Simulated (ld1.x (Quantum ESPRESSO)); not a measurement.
rubidium TM: all-electron and pseudo phase curves

Rb (Z = 37), norm-conserving Troullier–Martins (Kleinman–Bylander form), made with ld1.x (Quantum ESPRESSO) 7.5 (BLYP, scalar-relativistic). Core [Ar] 3d10, reference 4s2 4p6 5s1 5p0. Waves: 4s (bound): rc 2.40 bohr; 4p (bound): rc 1.50 bohr; 4d channel at 0.5 Ry: rc 2.30 bohr. Local part: the d channel. Core correction: Bessel-smoothed model core, default radius (core density twice the valence density).

Occupied shells without a wave of their own: 5s. They enter only through the test configuration that unscreens the potential, and ld1.x also counts them in the model core charge.

The phase is arctan(r·u′/u) with u = r·R(r), unwrapped; energies in Ry, scanned from -4 to 5 Ry. A pole is an energy at which the radial function vanishes at the test radius. The pseudo phase is shifted by a multiple of π to meet the all-electron one at the reference energy, and phase errors are pseudo minus all-electron; the curves can meet again beyond the range given. Levels narrower than the energy grid can be missing from the lists of poles.

| channel | radius (bohr) | reference energy (Ry) | poles, all-electron | poles, pseudo | unbroken range about the reference energy with phases within 0.05 rad | phase error 1 Ry above the reference energy (rad) |
| --- | --- | --- | --- | --- | --- | --- |
| s | 2.61 | -2.33 | -2.08, 4.86 | -2.08, 3.29 | below 0.2 | -0.002 |
| p | 2.61 | -1.15 | -0.67 | -0.67 | below 1.8 | +0.002 |
| d | 2.61 | 0.50 | 1.63 | 1.63 | the whole range | +0.000 |

ld1.x takes every shell without a wave as core, so the model core holds the 5s electrons as well and exchange and correlation see them twice. This cancels in the reference configuration, but the file is broken for other ones, and its errors say nothing about a proper core correction.

Phases in the p channel:

```
E (Ry)  all-electron  pseudo
 -4.00         1.351   1.351
 -3.76         1.341   1.341
 -3.52         1.329   1.329
 -3.28         1.315   1.315
 -3.04         1.297   1.298
 -2.80         1.275   1.275
 -2.56         1.245   1.246
 -2.32         1.202   1.203
 -2.08         1.135   1.135
 -1.84         1.008   1.009
 -1.60         0.686   0.688
 -1.36        -0.343  -0.341
 -1.12        -1.202  -1.202
 -0.88        -1.465  -1.465
 -0.64        -1.581  -1.580
 -0.40        -1.650  -1.649
 -0.16        -1.701  -1.699
  0.08        -1.743  -1.741
  0.32        -1.784  -1.780
  0.56        -1.826  -1.820
  0.80        -1.873  -1.865
  1.04        -1.930  -1.919
  1.28        -2.004  -1.987
  1.52        -2.108  -2.080
  1.76        -2.265  -2.216
  2.00        -2.518  -2.431
  2.24        -2.926  -2.777
  2.48        -3.440  -3.261
  2.72        -3.859  -3.719
  2.96        -4.120  -4.028
  3.20        -4.280  -4.217
  3.44        -4.384  -4.338
  3.68        -4.456  -4.421
  3.92        -4.508  -4.480
  4.16        -4.549  -4.525
  4.40        -4.582  -4.561
  4.64        -4.608  -4.590
  4.88        -4.631  -4.614
```

The run behind this took 1.9 s on one thread (processor not recorded).
